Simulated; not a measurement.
Consider the cleavage of the Si–Ge bond: `C[BH][GeH2][SiH3]` + `[OH][Cd][OH]` → `[OH][Cd][O][SiH3]` + `C[BH][GeH3]`.

Program: an electronic-structure code. Geometries: PBE0-D4/def2-TZVP. ΔE: electronic, gas phase. CCSD(T)/CBS is the MP2 limit (def2-TZVPP, def2-QZVPP) plus CCSD(T) − MP2 in def2-TZVPP, frozen cores. Elements past krypton have def2 core potentials. For Cd, Ge outer-core shells are correlated without core-valence functions, which leaves a few kJ/mol of doubt a bond. Scalar relativity is left out up to krypton. One conformer a species, not always the lowest.

| species | HF/CBS(def2) energy (Eh) |
| --- | --- |
| `C[BH][GeH2][SiH3]` | -2432.16755 |
| `[OH][Cd][OH]` | -317.83355 |
| `[OH][Cd][O][SiH3]` | -608.00339 |
| `C[BH][GeH3]` | -2142.04350 |

Task: Work out ΔE.

Result: ΔE = (-608.00339) + (-2142.04350) − (-2432.16755) − (-317.83355) = -0.04579 Eh = -28.7 kcal/mol. CCSD(T)/CBS gives -19.1 kcal/mol.

Largest T1 diagnostic among the species: 0.017.

In def2-TZVPP, CCSD(T) changes the Hartree–Fock value by +7.9 kcal/mol (the triples alone add +1.0 kcal/mol) and MP2 changes it by +7.4 kcal/mol. From PBE to PBE0 (25 % exact exchange), in def2-TZVPP and without D4, ΔE moves by −2.7 kcal/mol.

Wall-clock times of runs on species here (5 to 13 atoms): PBE0-D4/def2-TZVPP single point (4 runs), 0.5 to 4.1 s each; CCSD(T)/def2-TZVPP single point (4 runs), 11 s to 4.5 min each. They ran on 2 to 4 threads of AMD EPYC 9R45 or Arm Neoverse V1 (where recorded). Some hosts were shared, and the program was a development build.
